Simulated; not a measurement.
The numbers below are computed, except where a source is named.
Task: Coherent X-ray form factor from a spherical all-electron density. Code: a radial shooting solver on a logarithmic mesh with Libxc functionals. Model: Dirac Kohn-Sham, PBE, spin-unpolarised, spherical densities, finite nucleus; Fermi nuclear charge, rms radius of each element as measured or else 0.836 A^(1/3) + 0.57 fm.

| sin(theta)/lambda (1/angstrom) | f0 (electrons) |
|---|---|
| 0.05 | 82.039 |
| 0.1 | 79.423 |
| 0.15 | 75.770 |
| 0.2 | 71.710 |
| 0.25 | 67.663 |
| 0.3 | 63.825 |
| 0.4 | 56.936 |
| 0.5 | 51.023 |
| 0.6 | 45.974 |
| 0.8 | 37.976 |
| 1 | 31.859 |
| 1.25 | 25.823 |
| 1.5 | 21.275 |
| 2 | 15.940 |

The species is in the configuration that NIST lists as its ground one. Which atom or ion scatters so?

Result: The astatine ion At2+, [Hg] 6p3. Extrapolating in s^2 from the first two rows gives f0(0) = 82.9, near the electron count 83; among species with that count, the fall with angle is slower the higher Z, and the table is that of Z = 85; from so few rows the species is fixed only to a neighbour or two.

Time and hardware: the calculation behind this needed 0.19 s on one thread (processor not recorded).
